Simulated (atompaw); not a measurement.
**Ra: PAW (atompaw) pseudisation with PBE, scalar-relativistic reference atom.**

atompaw 4.2.0.5 input, output lines left out:

```
Ra 88
GGA-PBE scalarrelativistic loggrid 2001 logderivrange -5 5 251
7 7 6 4 0 0
7 0 1.75
7 1 0
6 2 0
0 0 0
c
c
c
c
c
v
v
c
c
c
c
v
v
c
c
c
v
c
2
3.00 2.60 2.15 2.10
n
n
y
1.05
n
custom polynom2 7 10 vanderbiltortho besselshape
bessel
2.25
2.80
2.55
3.00
3.00
3.00
```

All-electron outer shells of the reference configuration (PBE, scalar-relativistic, ld1.x):

```
shell  level (eV)  outermost node (bohr)  outermost maximum (bohr)
   5p     -160.95                   0.43                      0.77
   5d      -70.53                   0.46                      0.88
   6s      -36.29                   0.86                      1.53
   6p      -17.89                   0.98                      1.84
   7s       -4.33                   2.00                      4.00
   6d       -2.43                   1.22                      2.96
   7p       -1.86                   2.55                      5.53
```

Results:

```json
{
 "Cutoffs needed": "25 Ry and 60 Ry (the cutoffs (Ry, on a coarse ladder) from which the occupation-weighted sum of valence levels, in a spherical-Bessel basis at the reference potential, stays within 10 and 1 mRy of its value at 400 Ry)",
 "Ghost test": "no extra level below or beside the all-electron valence levels (s, p, d, f tested) (spherical-Bessel basis up to 400 Ry, 20 bohr box)",
 "Lowest eigenvalue of the overlap operator": "0.36 (s channel)",
 "Overlap eigenvalues printed by atompaw (projector basis)": "0.0848, 0.274, 1.3, 563, 582, 7.06e+05",
 "Share of each valence orbital outside the PAW sphere": "6s 2 %, 7s 88 %, 6p 10 %, 7p 96 %, 6d 68 %"
}
```

Generation and tests took about 14 s on one core of a shared server CPU.
